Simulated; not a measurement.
Born–Oppenheimer molecular dynamics of CH$_{4}$BFO (8 atoms, charge 0, multiplicity 1). It starts at the highest image of a converged band. Of that band: The profile has 2 maxima (images 3, 5) with wells between them (image 4): this band takes more than one step, which may be the mechanism or a detour left from its start path. Neighbouring images differ by up to 3.0 eV, so the band resolves the path poorly. A vibrational analysis at the climbing image gives one clearly imaginary mode, 1488i cm⁻¹: a first-order saddle point.

Computed with RKS PBE0/cc-pVDZ.

| Quantity | Value |
| --- | --- |
| ensemble | NVE (velocity Verlet) |
| time step | 0.5 fs |
| steps asked | 200 |
| starting velocities drawn for | 300 K |
| seed | 10893 |

Frames 1 fs apart, positions in Å, forces in eV/Å.

Velocities at 40 fs (Å/ps):

```
C -13.57 -4.60 -11.62
O -0.36 9.99 0.64
B 8.29 -11.55 11.93
F 1.70 1.84 -1.63
H 14.57 0.17 -10.37
H 3.46 16.91 23.30
H 15.40 -21.28 11.03
H 13.08 -10.47 6.98
```

```xyz
8
Properties=species:S:1:pos:R:3:forces:R:3 time_fs=40 energy_less_start_eV=-0.382 T=796
C 0.083 0.636 0.168 -0.71 -2.35 1.68
O -1.152 0.031 -0.571 2.13 1.42 0.88
B 0.385 -0.920 0.217 1.68 0.95 0.54
F 1.056 -1.475 -0.847 -0.29 -0.04 0.45
H -0.264 0.767 1.190 -0.19 1.20 0.18
H -0.494 -0.581 -0.916 -1.99 -0.74 -3.57
H 0.758 1.393 -0.233 -0.59 0.23 -0.69
H -0.069 -1.589 1.064 -0.05 -0.67 0.52
8
Properties=species:S:1:pos:R:3:forces:R:3 time_fs=41 energy_less_start_eV=-0.381 T=794
C 0.069 0.630 0.157 -0.30 -2.44 1.88
O -1.152 0.041 -0.570 1.75 1.59 0.87
B 0.394 -0.931 0.229 1.66 1.18 0.22
F 1.057 -1.474 -0.848 -0.34 -0.07 0.57
H -0.251 0.773 1.181 -0.33 1.19 0.37
H -0.499 -0.568 -0.910 -1.76 -1.02 -3.66
H 0.771 1.373 -0.226 -0.61 0.28 -0.81
H -0.056 -1.603 1.074 -0.07 -0.70 0.55
8
Properties=species:S:1:pos:R:3:forces:R:3 time_fs=42 energy_less_start_eV=-0.565 T=1030
C 0.055 0.623 0.148 0.13 -2.43 2.08
O -1.150 0.052 -0.568 1.61 1.43 0.69
B 0.405 -0.941 0.241 1.38 1.31 -0.05
F 1.058 -1.472 -0.850 -0.38 -0.09 0.67
H -0.240 0.790 1.175 -0.43 1.10 0.36
H -0.522 -0.565 -0.939 -1.64 -0.95 -3.29
H 0.778 1.356 -0.226 -0.68 0.22 -0.86
H -0.044 -1.623 1.088 0.01 -0.59 0.40
8
Properties=species:S:1:pos:R:3:forces:R:3 time_fs=43 energy_less_start_eV=-0.872 T=1423
C 0.041 0.613 0.140 0.58 -2.35 2.30
O -1.148 0.065 -0.567 1.69 0.84 0.23
B 0.416 -0.950 0.254 0.94 1.32 -0.24
F 1.060 -1.470 -0.851 -0.40 -0.11 0.74
H -0.234 0.818 1.173 -0.48 0.94 0.14
H -0.561 -0.570 -0.999 -1.71 -0.38 -2.45
H 0.778 1.340 -0.234 -0.77 0.11 -0.86
H -0.032 -1.649 1.107 0.15 -0.36 0.14
8
Properties=species:S:1:pos:R:3:forces:R:3 time_fs=44 energy_less_start_eV=-1.183 T=1822
C 0.028 0.602 0.134 1.04 -2.16 2.50
O -1.145 0.077 -0.565 1.68 -0.05 -0.56
B 0.429 -0.958 0.266 0.48 1.21 -0.37
F 1.061 -1.468 -0.851 -0.39 -0.12 0.81
H -0.233 0.855 1.171 -0.50 0.69 -0.23
H -0.616 -0.579 -1.082 -1.80 0.54 -1.18
H 0.771 1.326 -0.251 -0.83 -0.03 -0.82
H -0.018 -1.678 1.127 0.31 -0.09 -0.16
8
Properties=species:S:1:pos:R:3:forces:R:3 time_fs=45 energy_less_start_eV=-1.397 T=2097
C 0.015 0.589 0.130 1.54 -1.85 2.59
O -1.141 0.090 -0.563 1.24 -0.92 -1.50
B 0.442 -0.965 0.278 0.11 1.01 -0.48
F 1.062 -1.467 -0.851 -0.37 -0.12 0.89
H -0.236 0.898 1.168 -0.50 0.38 -0.61
H -0.688 -0.582 -1.176 -1.64 1.47 0.24
H 0.756 1.311 -0.275 -0.82 -0.15 -0.72
H -0.001 -1.709 1.145 0.44 0.18 -0.41
8
Properties=species:S:1:pos:R:3:forces:R:3 time_fs=46 energy_less_start_eV=-1.491 T=2219
C 0.004 0.574 0.128 2.04 -1.44 2.53
O -1.135 0.102 -0.562 0.28 -1.53 -2.33
B 0.455 -0.970 0.289 -0.14 0.77 -0.61
F 1.062 -1.465 -0.851 -0.34 -0.11 0.99
H -0.243 0.945 1.159 -0.50 0.06 -0.90
H -0.775 -0.572 -1.269 -1.15 2.09 1.48
H 0.733 1.295 -0.306 -0.72 -0.23 -0.58
H 0.020 -1.737 1.159 0.52 0.38 -0.58
8
Properties=species:S:1:pos:R:3:forces:R:3 time_fs=47 energy_less_start_eV=-1.511 T=2246
C -0.006 0.559 0.129 2.49 -0.96 2.29
O -1.130 0.114 -0.563 -1.01 -1.82 -2.86
B 0.468 -0.975 0.300 -0.28 0.55 -0.75
F 1.063 -1.464 -0.850 -0.30 -0.08 1.07
H -0.256 0.992 1.141 -0.48 -0.23 -1.02
H -0.873 -0.542 -1.347 -0.44 2.31 2.31
H 0.703 1.277 -0.343 -0.54 -0.28 -0.41
H 0.046 -1.762 1.169 0.55 0.51 -0.63
8
Properties=species:S:1:pos:R:3:forces:R:3 time_fs=48 energy_less_start_eV=-1.511 T=2247
C -0.014 0.542 0.131 2.81 -0.45 1.88
O -1.126 0.124 -0.565 -2.38 -1.82 -2.96
B 0.481 -0.980 0.310 -0.34 0.38 -0.92
F 1.063 -1.462 -0.849 -0.26 -0.05 1.13
H -0.273 1.037 1.113 -0.43 -0.45 -0.98
H -0.976 -0.490 -1.403 0.33 2.14 2.62
H 0.668 1.256 -0.384 -0.26 -0.29 -0.20
H 0.077 -1.782 1.172 0.52 0.54 -0.57
8
Properties=species:S:1:pos:R:3:forces:R:3 time_fs=49 energy_less_start_eV=-1.510 T=2244
C -0.019 0.525 0.134 2.93 0.06 1.28
O -1.123 0.133 -0.569 -3.58 -1.54 -2.48
B 0.493 -0.984 0.319 -0.35 0.29 -1.13
F 1.063 -1.461 -0.847 -0.19 -0.02 1.16
H -0.295 1.078 1.077 -0.34 -0.59 -0.77
H -1.075 -0.418 -1.435 1.02 1.61 2.31
H 0.631 1.233 -0.426 0.07 -0.29 0.03
H 0.113 -1.797 1.169 0.45 0.48 -0.41
8
Properties=species:S:1:pos:R:3:forces:R:3 time_fs=50 energy_less_start_eV=-1.471 T=2194
C -0.023 0.509 0.139 2.81 0.57 0.55
O -1.121 0.141 -0.575 -4.37 -1.03 -1.26
B 0.505 -0.988 0.327 -0.33 0.26 -1.36
F 1.063 -1.459 -0.844 -0.12 0.01 1.14
H -0.319 1.113 1.033 -0.22 -0.64 -0.43
H -1.165 -0.331 -1.445 1.47 0.78 1.25
H 0.595 1.206 -0.468 0.42 -0.27 0.26
H 0.153 -1.808 1.163 0.34 0.33 -0.15
8
Properties=species:S:1:pos:R:3:forces:R:3 time_fs=51 energy_less_start_eV=-1.341 T=2027
C -0.024 0.492 0.144 2.45 1.05 -0.25
O -1.123 0.148 -0.581 -4.60 -0.49 0.62
B 0.517 -0.992 0.335 -0.31 0.28 -1.59
F 1.064 -1.458 -0.841 -0.03 0.02 1.08
H -0.346 1.143 0.985 -0.05 -0.62 -0.03
H -1.240 -0.236 -1.444 1.55 -0.12 -0.48
H 0.562 1.177 -0.508 0.76 -0.25 0.49
H 0.196 -1.815 1.155 0.23 0.13 0.15
```

Of the whole run (100 fs, mean temperature of the second half 1704 K): The conserved energy stayed within 0.38 meV per atom of its start (net change 0.084 meV per atom), so the integration is sound. The kinetic energy rose, since the run started high on the potential surface and went downhill. A run of 0.1 ps of so small a system gives no equilibrium averages. The orbitals stay closed-shell, which can raise the energy where a bond breaks towards radicals; this wasn't checked here.

The run took 12 min on 1 thread of Arm Neoverse N1 (shared host), peak memory 0.14 GiB.
